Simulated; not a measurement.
Reactions of C2H8OSSi, SMILES `CO[SiH2]SC`.

Computed with an electronic-structure code on PBE0-D4/def2-TZVP structures; ΔE is electronic, products minus reactants. CCSD(T)/CBS is the MP2 limit (def2-TZVPP, def2-QZVPP) plus CCSD(T) − MP2 in def2-TZVPP, frozen cores. This one scheme is used for every species. DFT in def2-TZVPP. Elements past krypton have def2 core potentials. For Se, Sn outer-core shells are correlated without core-valence functions, which leaves a few kJ/mol of doubt a bond. Scalar relativity is left out up to krypton. One conformer a species, not always the lowest.

| reaction | ωB97X-V (eV) | HF/CBS(def2) (eV) | B2PLYP (eV) | r2SCAN-D4 (eV) | CCSD(T)/CBS(def2) (eV) |
| --- | --- | --- | --- | --- | --- |
| `CO[SiH2]SC` + `F[SiH](F)S` → `CO[SiH2]S[SiH](F)F` + CH₃SH | -0.04 | -0.03 | 0.00 | -0.03 | -0.03 |
| `CO[SiH2]SC` + `O[SiH3]` → `CO[SiH2]O[SiH3]` + CH₃SH | -0.61 | -0.90 | -0.66 | -0.56 | -0.61 |
| `CO[SiH2]SC` + `O[SiH3]` → `CS[SiH2]O[SiH3]` + CH₃OH | -0.15 | -0.21 | -0.14 | -0.14 | -0.17 |
| `CO[SiH2]SC` + H₂ → `CS[SiH3]` + CH₃OH | 0.86 | 0.74 | 0.85 | 0.91 | 0.89 |
| `CO[SiH2]SC` + `O[SiH](O)F` → `CO[SiH2]O[SiH](O)F` + CH₃SH | -0.64 | -0.87 | -0.66 | -0.59 | -0.64 |
| `CO[SiH2]SC` + `[NH2][SnH2][F]` → `C[NH][SnH2][F]` + `CO[SiH2]S` | 0.39 | 0.32 | 0.39 | 0.43 | 0.40 |
| `CO[SiH2]SC` + `CO[SiH2]S` → `CO[SiH](C)S` + `CS[SiH2]O` | -1.10 | -0.97 | -1.11 | -1.18 | -1.17 |
| `CO[SiH2]SC` + H₂Se → `CO[SiH2][SeH]` + CH₃SH | 0.08 | -0.01 | 0.05 | 0.09 | 0.06 |
| `CO[SiH2]SC` + `CSCN` → `CNCSC` + `CS[SiH2]O` | -0.18 | -0.15 | -0.19 | -0.19 | -0.22 |
| `CO[SiH2]SC` + `[SH][SnH]([Cl])[Cl]` → `[CH3][Sn]([SH])([Cl])[Cl]` + `CO[SiH2]S` | -0.51 | -0.51 | -0.56 | -0.53 | -0.58 |

Largest T1 diagnostic: 0.013, for `[NH2][SnH2][F]`.

Wall-clock times of runs on species here (2 to 14 atoms): PBE0-D4/def2-TZVPP single point (23 runs), 0.05 to 12 s each on 2 to 4 threads, plus one NVIDIA H100 GPU for 4 of the runs; PBE0-D4/def2-TZVP vibrational analysis (17 runs), 0.15 s to 3.3 min each on 2 to 4 threads, plus one NVIDIA H100 GPU for 3 of the runs. They ran on various AMD EPYC, Arm Neoverse and Intel Xeon processors (where recorded). Some hosts and some GPUs were shared, and the program was a development build.
